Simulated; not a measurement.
Relaxation path of H6OSi3 (drawn as O/[SiH]=[SiH]/[SiH3]). Method: PBE/def2-TZVP, restricted.

SMILES: O/[SiH]=[SiH]/[SiH3]
```xyz
10

Si     1.5235     0.4047    -0.0389
Si    -0.0927    -0.7812     0.2592
Si    -2.1403     0.0130    -0.1428
O      3.1187    -0.2076     0.2721
H      1.3439     1.7830    -0.5184
H      0.0830    -2.1600     0.7387
H     -2.2396     0.4113    -1.5547
H     -2.3863     1.1817     0.7149
H     -3.1358    -1.0296     0.1469
H      3.9255     0.3848     0.1231
```
Charge 0, spin multiplicity 1.

Energy above the end point at the optimiser's evaluations (trial steps that it rejected included):

| evaluation | kcal/mol |
|---|---|
| 1 | 9.81 |
| 2 | 1.19 |
| 3 | 0.12 |
| 4 | 0.00 |
| 5 | 0.00 |
| 6 | 0.00 |
| 7 | 0.00 |
| 8 | 0.00 |

Distances along the way (Å):

| evaluation | Si1–Si2 | Si2–Si3 | Si1–O4 |
|---|---|---|---|
| 1 | 2.03 | 2.23 | 1.74 |
| 2 | 2.18 | 2.31 | 1.71 |
| 3 | 2.17 | 2.32 | 1.67 |
| 5 | 2.15 | 2.32 | 1.66 |
| 6 | 2.15 | 2.32 | 1.66 |
| 8 | 2.15 | 2.32 | 1.66 |

Outcome: the intended bonds are there; saddle of order 2, 245i, 88i cm⁻¹ (Cs). The symmetry of the start probably held the run here. Following the imaginary modes down leads 4.89 kcal/mol lower, to a minimum (same bonds; C1). Another start of this set ends 16.9 kcal/mol lower than that end ([SiH3][Si@H]1O[SiH2]1; C1).
